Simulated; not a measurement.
Reactions of BH3O2S (`OB(O)S`).

Gas-phase electronic energies from the program, PBE0-D4/def2-TZVP geometries. CCSD(T)/CBS is the MP2 limit (def2-TZVPP, def2-QZVPP) plus CCSD(T) − MP2 in def2-TZVPP, frozen cores. This one scheme is used for every species. DFT in def2-TZVPP. For Ge outer-core shells are correlated without core-valence functions, which leaves a few kJ/mol of doubt a bond. Scalar relativity is left out up to krypton. One conformer a species, not always the lowest.

```csv
reaction,PBE0-D4 (kJ/mol),CCSD(T)/CBS(def2) (kJ/mol)
`OB(O)S` + `F[SiH2]C1=C[SiH2]1` → `OB(O)[SiH2]F` + `SC1=C[SiH2]1`,116,128
`OB(O)S` + `FC([SiH3])[SiH2]Cl` → `OB(S)[SiH2]Cl` + `OC(F)[SiH3]`,170,181
`OB(O)S` + `N=C(O)C[SiH2]Cl` → `OB(S)[SiH2]Cl` + `N=C(O)CO`,224,234
`OB(O)S` + `[CH3][AlH][SiH3]` → `OBS` + `[CH3][Al]([OH])[SiH3]`,-26,-34
`OB(O)S` + `O=C/C=C\O` → `O[B-]1(O)OC=CC=[O+]1` + H₂S,-30,-34
`OB(O)S` + BH₃ → `BB(O)S` + H₂O,127,132
`OB(O)S` + `S[CH2][GeH3]` → `OB(S)S` + `O[CH2][GeH3]`,105,113
```

Largest T1 diagnostic: 0.018, for `O=C/C=C\O`.

Wall times of runs on species here: PBE0-D4/def2-TZVP vibrational analysis (14 runs), 0.8 s to 4.1 min each. They ran on 2 threads of various AMD EPYC, Arm Neoverse and Intel Xeon processors (where recorded). Some shared hosts; development build.
